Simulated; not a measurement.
Reaction (redistribution): `O[SiH2][GeH2][OH]` + `C=N[SiH2]NC` → `C[NH][GeH2][OH]` + `C=N[SiH2][SiH2]O`

Isolated molecules relaxed with PBE0-D4/def2-TZVP; ΔE leaves out vibrations. CCSD(T)/CBS is the MP2 limit (def2-TZVPP, def2-QZVPP) plus CCSD(T) − MP2 in def2-TZVPP, frozen cores. DFT in def2-TZVPP. For Ge outer-core shells are correlated without core-valence functions, which leaves a few kJ/mol of doubt a bond. Scalar relativity is left out up to krypton. Each species was taken in one conformer, which may not be the lowest.

`O[SiH2][GeH2][OH]`:

Cartesian coordinates in Å:
```
O -0.970 -2.197 -0.472
Si -0.956 -0.794 0.403
Ge 0.915 0.573 -0.189
O 0.566 2.161 0.567
H -1.117 -2.130 -1.417
H -0.865 -1.208 1.823
H -2.199 -0.001 0.192
H 2.274 0.054 0.334
H 1.056 0.763 -1.721
H 1.295 2.779 0.478
```

`C=N[SiH2]NC`:

```xyz
13

C    -2.191    0.713    0.895
N    -1.039    0.430    1.310
Si   -0.096   -0.889    0.646
N     1.380   -0.393   -0.047
C     1.469    0.367   -1.275
H    -2.751    1.552    1.326
H    -2.712    0.160    0.094
H    -0.903   -1.557   -0.421
H     0.214   -1.798    1.775
H     2.171   -0.269    0.564
H     0.642    0.092   -1.934
H     1.421    1.453   -1.122
H     2.395    0.139   -1.811
```

`C[NH][GeH2][OH]`:

Cartesian coordinates in Å:
```
C 0.927 -1.286 0.236
N 0.831 0.158 0.284
Ge -0.785 0.997 0.286
O -1.812 0.622 -1.131
H 0.763 -1.716 -0.760
H 1.908 -1.617 0.591
H 0.182 -1.724 0.905
H 1.559 0.620 -0.240
H -0.490 2.508 0.328
H -1.617 0.452 1.449
H -1.466 0.986 -1.949
```

`C=N[SiH2][SiH2]O`:

```xyz
12

C    -0.746    0.921    1.976
N    -0.867    0.547    0.780
Si    0.233    0.946   -0.528
Si    0.755   -1.225   -1.260
O    -0.600   -2.104   -0.914
H     0.050    1.591    2.334
H    -1.459    0.583    2.737
H     1.383    1.788   -0.074
H    -0.554    1.707   -1.534
H     1.034   -1.322   -2.716
H     1.946   -1.749   -0.532
H    -1.175   -1.682   -0.267
```

| species | B2PLYP energy (Eh) |
| --- | --- |
| `O[SiH2][GeH2][OH]` | -2520.10492 |
| `C=N[SiH2]NC` | -479.83698 |
| `C[NH][GeH2][OH]` | -2248.89469 |
| `C=N[SiH2][SiH2]O` | -751.02706 |

Task: Work out ΔE.

Result: ΔE = (-2248.89469) + (-751.02706) − (-2520.10492) − (-479.83698) = 0.02015 Eh = +12.6 kcal/mol. CCSD(T)/CBS gives +12.1 kcal/mol.

Largest T1 diagnostic among the species: 0.013.

From PBE to PBE0 (25 % exact exchange), in def2-TZVPP and without D4, ΔE moves by +1.0 kcal/mol. In def2-TZVPP, CCSD(T) changes the Hartree–Fock value by −2.9 kcal/mol (the triples alone add −0.7 kcal/mol) and MP2 changes it by −2.5 kcal/mol.

Wall-clock times of runs on species here (10 to 13 atoms): PBE0-D4/def2-TZVPP single point (4 runs), 2.1 to 3.6 s each; MP2/def2-QZVPP single point (4 runs), 17 to 27 s each; PBE0-D4/def2-TZVP relaxation (4 runs), 21 to 84 s each; PBE0-D4/def2-TZVP vibrational analysis (2 runs), 96 s to 3 min each; CCSD(T)/def2-TZVPP single point (4 runs), 2.1 to 3.3 min each. They ran on 4 threads of Arm Neoverse V1 or Arm Neoverse V2. The hosts were shared, so the times are rough. The program was a development build.
